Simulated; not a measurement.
Reactions of CH6BrNOSi (`C[Si](N)(O)Br`).

Calculated with an electronic-structure code (gas phase, PBE0-D4/def2-TZVP geometries, no zero-point term in ΔE). CCSD(T)/CBS is the MP2 limit (def2-TZVPP, def2-QZVPP) plus CCSD(T) − MP2 in def2-TZVPP, frozen cores. This one scheme is used for every species. DFT in def2-TZVPP. B3LYP here is the variant with VWN-RPA as its local correlation; programs differ in this. For Br outer-core shells are correlated without core-valence functions, which leaves a few kJ/mol of doubt a bond. Scalar relativity is left out up to krypton. Each species was taken in one conformer, which may not be the lowest.

| reaction | CCSD(T)/CBS(def2) (kJ/mol) |
| --- | --- |
| `C[Si](N)(O)Br` + H₂ → `C[SiH](N)Br` + H₂O | 90 |
| `C[Si](N)(O)Br` + H₂ → `N[SiH](O)Br` + CH₄ | -13 |
| `C[Si](N)(O)Br` → `CO[SiH](N)Br` | ? |
| `C[Si](N)(O)Br` + `C[SiH](F)F` → `N[SiH](O)Br` + `C[Si](C)(F)F` | 0 |

Fill in the missing values. (Best estimate.)

The calculation gave: `C[Si](N)(O)Br` → `CO[SiH](N)Br`: +111.6 kJ/mol.

Largest T1 diagnostic: 0.011, for `C[SiH](F)F`.

Wall-clock times of runs on species here: PBE0-D4/def2-TZVP vibrational analysis (7 runs), 0.15 s to 2.1 min each. They ran on 2 to 4 threads of various AMD EPYC, Arm Neoverse and Intel Xeon processors (where recorded). Some shared hosts; development build.
